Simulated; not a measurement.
**Relative energy of two structures of CBLiO**

Structure X is a triplet given by its coordinates and structure Y is a triplet given by its coordinates. Both are isolated molecules in the gas phase, relaxed with r2SCAN-D4/def2-TZVP.

X (Å):

```yaml
atoms:
  - { symbol: C, position_ang: [0.0000, 0.0000, -2.1654] }
  - { symbol: B, position_ang: [0.0000, 0.0000, -0.6801] }
  - { symbol: Li, position_ang: [0.0000, 0.0000, 2.2567] }
  - { symbol: O, position_ang: [0.0000, 0.0000, 0.5887] }
```

Close contacts (Å): C1–B2 1.49, B2–O4 1.27, Li3–O4 1.67.

Y (Å):

```xyz
4

C    -1.3628   -0.3224    1.7266
B    -0.4380   -0.4489    0.5696
Li   -2.2773   -1.1877    0.0165
O    -0.3987   -0.8492   -0.6178
```

Close contacts (Å): C1–B2 1.49, C1–Li3 2.12, B2–Li3 2.06, B2–O4 1.25, Li3–O4 2.01.

Estimate E(Y) − E(X) at the level CCSD(T)/def2-TZVPP.

Too close to call at this level: CCSD(T)/def2-TZVPP gives E(Y) − E(X) = −0.36 kcal/mol.

Level by level:

```
              level             geometry  E(Y) − E(X) (kcal/mol)  departure from the last row (kcal/mol)  job, with rough time for the two
r2SCAN-D4/def2-TZVP  r2SCAN-D4/def2-TZVP                     −2.15                                   −1.79                optimisation, 97 s
      HF/def2-TZVPP  r2SCAN-D4/def2-TZVP                     +6.65                                   +7.01           part of the CCSD(T) run
     MP2/def2-TZVPP  r2SCAN-D4/def2-TZVP                     −0.53                                   −0.18           part of the CCSD(T) run
 CCSD(T)/def2-TZVPP  r2SCAN-D4/def2-TZVP                     −0.36                                                        single point, 49 s
```

The largest departure from CCSD(T)/def2-TZVPP is that of HF/def2-TZVPP, 7.01 kcal/mol. Levels run at GFN2-xTB geometries aren't shown. The triplet state of X needn't be its ground state. The triplet state of Y needn't be its ground state.

With harmonic frequencies from r2SCAN-D4/def2-TZVP (ideal gas, rigid rotor, one conformer each, 298.15 K, 1 atm): on the last row, ΔE + ΔZPE = 0.00, ΔH = −0.54, ΔG = −0.20 kcal/mol.

Open shells are spin-unrestricted. The correlated steps freeze 3 core orbitals; the last core shell of Li is correlated, in a basis made for valence electrons. Programs: an electronic-structure code; the last row on 1 thread of Arm Neoverse V2 on a shared host.

Run times: 8 timed runs behind this (inputs of 4 atoms) needed 2.1 to 72 s of wall time each (median 36 s), on one thread of Arm Neoverse V2. Launch command: `dft run input.yaml --threads 1 --pin off --max-ram 2610MiB --events-out events.jsonl --progress --plain --runs-dir runs`. The machines were shared, so the times are rough. The program was a development build.
